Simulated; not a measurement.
trans-Ge(NCMe)2Cl4 (C₄H₆Cl₄GeN₂), relaxed as a singlet with RKS PBE-D4/def2-SVP, starting from the GFN2-xTB geometry. Force threshold 0.03 eV/Å.

Start:

Cartesian coordinates in Å:
```
Ge 0.004 -0.010 -0.012
N 1.591 1.163 1.317
C 2.320 1.757 1.965
C 3.234 2.495 2.772
H 3.795 3.186 2.144
H 3.922 1.807 3.262
H 2.680 3.055 3.525
N -1.568 -1.173 -1.324
C -2.313 -1.758 -1.963
C -3.244 -2.485 -2.760
H -3.896 -3.069 -2.111
H -2.702 -3.152 -3.430
H -3.841 -1.786 -3.345
Cl 1.677 -0.858 -1.244
Cl -1.652 0.852 1.236
Cl -0.136 1.744 -1.407
Cl 0.131 -1.771 1.374
```

Task: Estimate the energy that the relaxation releases and the steps that it takes.

Result: 30.0 kJ/mol, in 5 steps; 17 s on 4 threads of Arm Neoverse V1 on a shared host. No frequencies were taken in this run, so the end may be a saddle point.

Task: Does the start keep its bonding?

Result: By distances, no bond broke or formed. The bond that changes most is Ge1–N2, from 2.38 to 2.13 Å (atoms count from 1).

Task: Predict the relaxed structure.

Result: 
Cartesian coordinates in Å:
```
Ge 0.008 -0.005 -0.005
N 1.422 1.050 1.184
C 2.171 1.649 1.841
C 3.106 2.395 2.660
H 3.683 3.099 2.029
H 3.809 1.699 3.160
H 2.556 2.969 3.432
N -1.408 -1.059 -1.191
C -2.169 -1.650 -1.842
C -3.117 -2.387 -2.654
H -3.786 -2.986 -2.004
H -2.577 -3.069 -3.340
H -3.730 -1.684 -3.252
Cl 1.680 -0.861 -1.246
Cl -1.662 0.851 1.241
Cl -0.128 1.755 -1.404
Cl 0.142 -1.767 1.391
```
Bond lengths: 4 × Cl–Ge 2.25 Å; 2 × Ge–N 2.13 Å; 2 × C–N 1.16 Å; 2 × C–C 1.45 Å; 6 × C–H 1.11 Å.
